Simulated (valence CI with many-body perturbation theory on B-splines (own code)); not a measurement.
## Fl⁸³⁺: electric-dipole lines

Method: relativistic CI+MBPT: three valence electrons over a frozen Dirac-Fock core [Ar] 3d10, a basis of 11 s, 11 p, 10 d, 8 f, 5 g, 2 h functions for each j, with the one-electron correlation potential Σ1, the two-electron term Σ2, the three-electron term Σ3, Breit, model QED; selected CI, second order for the rest, scaled by the run's own slope (own B-spline code, finite nucleus).

The last digits are not significant, and no measured levels were compared; by estimate large intervals hold to a few tenths of a per cent, small ones and those within an open d or f shell to about a per cent. The list stops below the first excitations out of the core. The start configuration was taken from a lighter ion of the sequence.

Lines 151 to 200 of 600 in falling wavelength, among levels below 3344.2 eV, chosen from the strongest by gf and those to the six lowest levels. Wavelengths and rates use the calculated energies. Electric multipoles are in the length gauge, E1 and E2 with the static RPA response of the core. Weak lines are less certain than strong ones. Lines between different terms over intervals too small for the method are left out, as are lines whose strength nearly cancels. Where a level lies close to another of its J and parity, the split of strength between their lines is uncertain. The highest levels of a list are the least certain.

Levels are named by their leading jj configuration (3d3/2^4 stands for four electrons in 3d with j = 3/2), which in mixed levels can hold well under half, so a name can repeat and another be missing. Letters in brackets count levels of one name in rising energy.

| λ vac (Å) | Upper | Lower | A (s⁻¹) | S (a.u.) with core polarisation | S without |
| --- | --- | --- | --- | --- | --- |
| 40.23 | (4s 4p1/2 4f5/2) J=3/2 | (4s 4p1/2 4d5/2) J=3/2 | 1.87e+10 | 2.41e-03 | 2.50e-03 |
| 40.17 | (4s 4p3/2 4d3/2) J=3/2 [b] | (4s 4p3/2^2) J=1/2 | 1.58e+10 | 2.02e-03 | 2.10e-03 |
| 40.15 | (4s 4d3/2^2) J=1/2 | (4s 4p3/2 4d3/2) J=3/2 [b] | 4.40e+10 | 2.81e-03 | 2.91e-03 |
| 40.04 | (4s 4p3/2 4d3/2) J=5/2 [a] | (4s 4p3/2^2) J=5/2 | 1.66e+10 | 3.15e-03 | 3.25e-03 |
| 40.02 | (4s 4p1/2 4d3/2) J=3/2 [b] | (4s 4p1/2 4p3/2) J=3/2 [b] | 1.33e+10 | 1.68e-03 | 1.75e-03 |
| 39.98 | (4p1/2^2 4f5/2) J=5/2 | (4p1/2^2 4d5/2) J=5/2 | 3.27e+10 | 6.18e-03 | 6.41e-03 |
| 39.98 | (4s 4p1/2 4f5/2) J=5/2 [b] | (4s 4p1/2 4d5/2) J=5/2 [b] | 1.34e+10 | 2.53e-03 | 2.63e-03 |
| 39.89 | (4s 4d3/2 4d5/2) J=7/2 | (4s 4p3/2 4d5/2) J=7/2 [a] | 3.03e+10 | 7.60e-03 | 7.89e-03 |
| 39.89 | (4s 4p1/2 4f5/2) J=5/2 [a] | (4s 4p1/2 4d5/2) J=5/2 [a] | 1.37e+10 | 2.57e-03 | 2.66e-03 |
| 39.84 | (4s 4d3/2 4d5/2) J=5/2 [a] | (4s 4p3/2 4d5/2) J=7/2 [a] | 1.38e+10 | 2.59e-03 | 2.69e-03 |
| 39.79 | (4s 4p1/2 4f5/2) J=7/2 | (4s 4p1/2 4d5/2) J=7/2 | 2.83e+10 | 7.05e-03 | 7.30e-03 |
| 39.77 | (4s 4p3/2 4f5/2) J=3/2 [a] | (4s 4p3/2 4d5/2) J=5/2 [a] | 2.36e+10 | 2.94e-03 | 3.05e-03 |
| 39.60 | (4s 4p3/2 4d3/2) J=1/2 [b] | (4s 4p3/2^2) J=3/2 | 4.51e+10 | 2.76e-03 | 2.87e-03 |
| 39.51 | (4s^2 4f5/2) J=5/2 | (4s^2 4d5/2) J=5/2 | 1.93e+10 | 3.53e-03 | 3.65e-03 |
| 39.46 | (4s 4d3/2^2) J=3/2 | (4s 4p3/2 4d3/2) J=3/2 [a] | 4.41e+10 | 5.35e-03 | 5.56e-03 |
| 39.20 | (4s 4d3/2 4d5/2) J=5/2 [b] | (4s 4p3/2 4d5/2) J=3/2 [a] | 1.23e+10 | 2.20e-03 | 2.27e-03 |
| 39.13 | (4s^2 4d3/2) J=3/2 | (4s^2 4p3/2) J=3/2 | 4.47e+10 | 5.29e-03 | 5.48e-03 |
| 39.13 | (4s 4p3/2 4d3/2) J=7/2 | (4s 4p3/2^2) J=5/2 | 1.56e+10 | 3.69e-03 | 3.84e-03 |
| 39.08 | (4s 4p1/2 4d3/2) J=5/2 | (4s 4p1/2 4p3/2) J=3/2 [a] | 1.39e+09 | 2.45e-04 | 2.53e-04 |
| 39.01 | (4p1/2 4p3/2 4d3/2) J=3/2 [b] | (4p1/2 4p3/2^2) J=5/2 | 2.69e+10 | 3.16e-03 | 3.27e-03 |
| 38.96 | (4s 4d3/2^2) J=5/2 | (4s 4p3/2 4d3/2) J=7/2 | 2.56e+10 | 4.48e-03 | 4.64e-03 |
| 38.81 | (4s 4d3/2 4d5/2) J=7/2 | (4s 4p3/2 4d5/2) J=5/2 [a] | 7.17e+09 | 1.66e-03 | 1.72e-03 |
| 38.75 | (4s 4p3/2 4f5/2) J=7/2 [a] | (4s 4p3/2 4d5/2) J=9/2 | 2.48e+10 | 5.69e-03 | 5.90e-03 |
| 38.54 | (4p1/2 4p3/2 4d3/2) J=5/2 [b] | (4p1/2 4p3/2^2) J=3/2 | 2.50e+10 | 4.24e-03 | 4.41e-03 |
| 38.33 | (4p1/2 4p3/2 4d3/2) J=1/2 [b] | (4p1/2 4p3/2^2) J=3/2 | 1.00e+11 | 5.56e-03 | 5.79e-03 |
| 38.10 | (4s 4d3/2^2) J=5/2 | (4s 4p3/2 4d3/2) J=5/2 [a] | 4.10e+10 | 6.72e-03 | 6.97e-03 |
| 38.07 | (4s 4p3/2 4f5/2) J=9/2 | (4s 4p3/2 4d5/2) J=9/2 | 5.75e+10 | 1.57e-02 | 1.62e-02 |
| 37.95 | (4p1/2 4d3/2^2) J=1/2 | (4p1/2 4p3/2 4d3/2) J=3/2 [a] | 9.46e+10 | 5.11e-03 | 5.31e-03 |
| 37.92 | (4s 4d3/2^2) J=5/2 | (4s 4p3/2 4d3/2) J=3/2 [a] | 1.05e+10 | 1.69e-03 | 1.74e-03 |
| 37.62 | (4s 4p1/2 4d3/2) J=3/2 [b] | (4s 4p1/2 4p3/2) J=5/2 | 1.03e+09 | 1.08e-04 | 1.09e-04 |
| 37.57 | (4s 4d3/2 4d5/2) J=1/2 | (4s 4p3/2 4d5/2) J=3/2 [a] | 4.79e+10 | 2.51e-03 | 2.60e-03 |
| 37.36 | (4p1/2 4d3/2^2) J=3/2 | (4p1/2 4p3/2 4d3/2) J=1/2 [a] | 2.35e+10 | 2.42e-03 | 2.52e-03 |
| 37.25 | (4s 4p3/2 4f7/2) J=7/2 [a] | (4s 4p3/2 4d5/2) J=5/2 [b] | 1.59e+10 | 3.24e-03 | 3.36e-03 |
| 37.10 | (4s 4p1/2 4f5/2) J=5/2 [b] | (4s 4p1/2 4d5/2) J=5/2 [a] | 1.18e+10 | 1.78e-03 | 1.84e-03 |
| 36.94 | (4s 4d3/2 4d5/2) J=3/2 [b] | (4s 4p3/2 4d5/2) J=5/2 [a] | 3.04e+10 | 3.03e-03 | 3.13e-03 |
| 36.53 | (4s 4d3/2^2) J=1/2 | (4s 4p3/2 4d3/2) J=3/2 [a] | 5.39e+10 | 2.59e-03 | 2.69e-03 |
| 36.36 | (4s 4p3/2 4f7/2) J=5/2 [a] | (4s 4p3/2 4d5/2) J=5/2 [b] | 4.15e+10 | 5.91e-03 | 6.11e-03 |
| 36.35 | (4s 4p1/2 4d3/2) J=1/2 | (4s 4p1/2 4p3/2) J=3/2 [a] | 2.02e+10 | 9.56e-04 | 9.96e-04 |
| 35.97 | (4s 4p3/2 4d3/2) J=5/2 [b] | (4s 4p3/2^2) J=5/2 | 1.30e+10 | 1.79e-03 | 1.85e-03 |
| 35.80 | (4s 4p1/2 4d3/2) J=3/2 [b] | (4s 4p1/2 4p3/2) J=3/2 [a] | 4.03e+10 | 3.65e-03 | 3.78e-03 |
| 35.20 | (4s 4p1/2 4f7/2) J=7/2 [a] | (4s 4p1/2 4d5/2) J=5/2 [b] | 8.64e+09 | 1.49e-03 | 1.54e-03 |
| 35.06 | (4s 4p3/2 4f7/2) J=7/2 [a] | (4s 4p3/2 4d5/2) J=7/2 [b] | 1.48e+10 | 2.52e-03 | 2.61e-03 |
| 35.06 | (4s 4p3/2 4f7/2) J=9/2 [a] | (4s 4p3/2 4d5/2) J=7/2 [b] | 4.88e+10 | 1.04e-02 | 1.07e-02 |
| 34.72 | (4s 4p3/2 4f7/2) J=3/2 | (4s 4p3/2 4d5/2) J=3/2 [b] | 2.01e+10 | 1.66e-03 | 1.73e-03 |
| 34.41 | (4s 4p3/2 4f7/2) J=7/2 [b] | (4s 4p3/2 4d5/2) J=5/2 [b] | 4.28e+11 | 6.88e-02 | 7.12e-02 |
| 34.09 | (4s 4p3/2 4f7/2) J=3/2 | (4s 4p3/2 4d5/2) J=1/2 | 4.75e+11 | 3.72e-02 | 3.85e-02 |
| 33.82 | (4s 4p3/2 4f7/2) J=5/2 [b] | (4s 4p3/2 4d5/2) J=5/2 [b] | 5.29e+10 | 6.06e-03 | 6.27e-03 |
| 33.76 | (4s 4p3/2 4f7/2) J=7/2 [a] | (4s 4p3/2 4d5/2) J=7/2 [a] | 1.76e+11 | 2.67e-02 | 2.77e-02 |
| 33.75 | (4s 4p3/2 4f7/2) J=9/2 [a] | (4s 4p3/2 4d5/2) J=7/2 [a] | 3.79e+11 | 7.19e-02 | 7.44e-02 |
| 33.38 | (4s 4p1/2 4f7/2) J=7/2 [b] | (4s 4p1/2 4d5/2) J=5/2 [b] | 6.56e+11 | 9.64e-02 | 9.97e-02 |

A run of the calculation behind this took 86 s (wall time) on one thread of Arm Neoverse V1. The host was shared with other jobs.
